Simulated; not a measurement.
Gas-phase electronic energies from the program, PBE0-D4/def2-TZVP geometries. CCSD(T)/CBS is the MP2 limit (def2-TZVPP, def2-QZVPP) plus CCSD(T) − MP2 in def2-TZVPP, frozen cores. DFT in def2-TZVPP. B3LYP here is the variant with VWN-RPA as its local correlation; programs differ in this. For Ge, Se outer-core shells are correlated without core-valence functions, which leaves a few kJ/mol of doubt a bond. Scalar relativity is left out up to krypton. One conformer a species, not always the lowest.

Consider the ligand exchange at a Ge–Se bond: `[CH3][GeH]([F])[SeH]` + `CC(C)(C)N` → `[CH3][GeH]([F])[NH]C(C)(C)C` + H₂Se.

CCSD(T)/CBS gives +37.7 kJ/mol.

Question: Another level gave +47.5 kJ/mol. Which?
A. CCSD/def2-TZVPP
B. PBE-D4/def2-TZVPP
C. B3LYP/def2-TZVPP
D. B3LYP-D4/def2-TZVPP

Answer: B. PBE-D4 47.5, B3LYP 51.7, CCSD/def2-TZVPP 35.5, B3LYP-D4 41.5 kJ/mol.

Largest T1 diagnostic among the species: 0.011.

At CCSD(T), def2-SVP lies −14.1 kJ/mol from the extrapolated value and def2-TZVPP −3.7 kJ/mol. Leaving LDA and LC-ωPBE aside and taking each functional with its dispersion term where it has one, the values, not all of them listed here, spread over 11.3 kJ/mol, from CAM-B3LYP-D4 to HSE06-D4. LDA lies −15.2 kJ/mol from PBE without D4.

CCSD(T)/CBS has its own doubt, a few kJ/mol and more with outer-core shells, so smaller differences from it don't rank the levels.

Wall times of runs on species here (3 to 22 atoms): PBE-D4/def2-TZVPP single point (4 runs), 0.8 to 4.4 s each on 2 to 6 threads, plus one NVIDIA H100 GPU for one of the runs; PBE0-D4/def2-TZVP vibrational analysis (3 runs), 4.5 s to 5.1 min each on 2 to 4 threads. They ran on AMD EPYC 7R13 or Arm Neoverse V1 (where recorded). Some hosts and some GPUs were shared with other jobs. The program was a development build.
